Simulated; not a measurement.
The same molecule with X = O, S, Se, Te. PBE0-D4/def2-TZVP geometries, multiplicity 1. Each molecule was computed in one conformer, which needn't be the lowest.

Elements past krypton have def2 core potentials. Scalar relativity is left out up to krypton.

```json
{"X": "O", "molecule": "`N=C(O)[SiH3]`", "mean X–C bond length / Å": "1.347", "mean X–H bond length / Å": "0.970", "LUMO energy (PBE/def2-TZVPP) / eV": "-1.42", "HOMO–LUMO gap (PBE/def2-TZVPP) / eV": "5.01", "LUMO energy (PBE0/def2-TZVPP) / eV": "-0.41"}
{"X": "S", "molecule": "`N=C([SiH3])S`", "mean X–C bond length / Å": "1.778", "mean X–H bond length / Å": "1.343", "LUMO energy (PBE/def2-TZVPP) / eV": "-1.94", "HOMO–LUMO gap (PBE/def2-TZVPP) / eV": "4.31", "LUMO energy (PBE0/def2-TZVPP) / eV": "-0.94"}
{"X": "Se", "molecule": "`N=C([SiH3])[SeH]`", "mean X–C bond length / Å": "1.922", "mean X–H bond length / Å": "1.470", "LUMO energy (PBE/def2-TZVPP) / eV": "-2.03", "HOMO–LUMO gap (PBE/def2-TZVPP) / eV": "3.91", "LUMO energy (PBE0/def2-TZVPP) / eV": "-1.05"}
```

Give the row for X = Te, `N=C([SiH3])[TeH]`. (Best estimate.)

The program gave:
```csv
X,molecule,mean X–C bond length / Å,mean X–H bond length / Å,LUMO energy (PBE/def2-TZVPP) / eV,HOMO–LUMO gap (PBE/def2-TZVPP) / eV,LUMO energy (PBE0/def2-TZVPP) / eV
Te,`N=C([SiH3])[TeH]`,2.131,1.660,-2.11,3.40,-1.13
```

From O to Te the mean X–C bond length rises at each step, by 0.784 Å in all; the mean X–H bond length rises at each step, by 0.690 Å in all; the LUMO energy (PBE/def2-TZVPP) falls at each step, by 0.69 eV in all; the HOMO–LUMO gap (PBE/def2-TZVPP) falls at each step, by 1.61 eV in all; the LUMO energy (PBE0/def2-TZVPP) falls at each step, by 0.72 eV in all. Bonds lengthen as the atom grows down the group.

Spin–orbit coupling is left out; it splits and shifts lone-pair levels of the heavy atoms by tenths of an eV.

Positive LUMOs are unbound, so they and the gaps depend on the basis.

Wall-clock times of runs on species here (9 atoms): PBE0-D4/def2-TZVPP single point (4 runs), 2 to 3.2 s each on 2 to 4 threads; PBE0-D4/def2-TZVP relaxation (4 runs), 15 to 76 s each on 2 to 4 threads; PBE0-D4/def2-TZVP vibrational analysis (2 runs), 68 s to 2.1 min each on 2 threads. They ran on various AMD EPYC, Arm Neoverse and Intel Xeon processors. The hosts were shared with other jobs. The program was a development build.
